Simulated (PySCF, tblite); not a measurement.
Isomers of C6H10O2Si, one GFN2-xTB conformer each. Single-point energies are computed at PBE0/pcSseg-1 (PySCF, gas phase, no added dispersion term), electronic only.

Question: Rank them by PBE0/pcSseg-1 energy, lowest first (kJ/mol).
A. `[CH2:1]=[C:2]1[O:3][SiH2:4][CH2:5][CH:6]=[CH:7][C@@H:8]1[OH:9]` with C7–C8–O9–H 43°, C1–C2–O3–Si4 -174°, C2–O3–Si4–C5 -52°, O3–Si4–C5–C6 7°, Si4–C5–C6–C7 37°
B. `[CH2:1]=[CH:2][C@@:3]1([C:4](=[O:5])[OH:6])[SiH2:7][C@H:8]1[CH3:9]` with C1–C2–C3–C4 -56°, C2–C3–C4–O5 -175°, C3–C4–O6–H 179°
C. `[CH2:1]=[CH:2]/[CH:3]=[C:4](\[CH3:5])[SiH2:6][O:7][CH:8]=[O:9]` with C1–C2–C3–C4 180°, C3–C4–Si6–O7 3°, C4–Si6–O7–C8 179°, Si6–O7–C8–O9 1°
D. `[CH2:1]=[C:2]([CH:3]=[O:4])[C@@H:5]1[SiH2:6][C@@H:7]1[O:8][CH3:9]` with C1–C2–C3–O4 157°, C1–C2–C5–Si6 -153°, Si6–C7–O8–C9 64°
E. `[CH:1]#[C:2][C@@:3]([CH3:4])([SiH2:5][CH3:6])[C:7](=[O:8])[OH:9]` with C2–C3–Si5–C6 -179°, C2–C3–C7–O8 150°, C3–C7–O9–H -178°

Answer: C (0.0), A (58.4), E (119.7), B (123.4), D (285.8).

As drawn, the lowest has a C(=O)–O unit and an Si–O bond, which the highest lacks; the highest has a three-membered ring, which the lowest lacks. Neighbours about 10 kJ/mol apart or less (C#C[C@@](C)([SiH2]C)C(=O)O and C=C[C@@]1(C(=O)O)[SiH2][C@H]1C) can change places with a better method, another conformer or zero-point energy. GFN2-xTB itself gives, in the same order: 16.4, 0.0, 162.5, 158.4, 280.0. GFN2-xTB puts C=C1O[SiH2]CC=C[C@@H]1O lowest instead; measured from each level's own lowest isomer, the values differ by up to 58.4 kJ/mol (C=C1O[SiH2]CC=C[C@@H]1O: 0.0 against 58.4).

Which frontier levels, dipoles and rotational constants go with these structures?

| SMILES | HOMO (eV, PBE0/pcSseg-1) | LUMO (eV) | dipole (D) | A, B, C (MHz) |
| --- | --- | --- | --- | --- |
| C=C/C=C(\C)[SiH2]OC=O | -6.84 | -1.35 | 2.94 | 2619, 660.4, 532.5 |
| C=C1O[SiH2]CC=C[C@@H]1O | -6.65 | -0.44 | 3.19 | 2012, 1467, 1149 |
| C#C[C@@](C)([SiH2]C)C(=O)O | -7.39 | -0.11 | 1.09 | 1616, 1240, 1002 |
| C=C[C@@]1(C(=O)O)[SiH2][C@H]1C | -6.42 | -0.73 | 1.43 | 1683, 1284, 1000 |
| C=C(C=O)[C@@H]1[SiH2][C@@H]1OC | -6.47 | -1.80 | 1.44 | 1853, 1308, 1134 |

What happens when harmonic zero-point energies from GFN2-xTB frequencies are added?

| SMILES | ZPE (kJ/mol) | electronic (kJ/mol) | with ZPE (kJ/mol) |
| --- | --- | --- | --- |
| C=C/C=C(\C)[SiH2]OC=O | 370.1 | 0.0 | 0.0 |
| C=C1O[SiH2]CC=C[C@@H]1O | 379.7 | 58.4 | 68.0 |
| C#C[C@@](C)([SiH2]C)C(=O)O | 366.3 | 119.7 | 115.9 |
| C=C[C@@]1(C(=O)O)[SiH2][C@H]1C | 373.8 | 123.4 | 127.2 |
| C=C(C=O)[C@@H]1[SiH2][C@@H]1OC | 370.3 | 285.8 | 286.0 |

The zero-point energies span 13.4 kJ/mol. The order is unchanged.

Wall-clock times with 19 atoms in the input: PBE0/pcSseg-1 NMR shielding in PySCF (5 runs), 46 s to 2.8 min each. They ran on one thread of various Arm Neoverse and Intel Xeon processors. Each time covers all that its run computed. The hosts were shared with other jobs, which can slow a run.
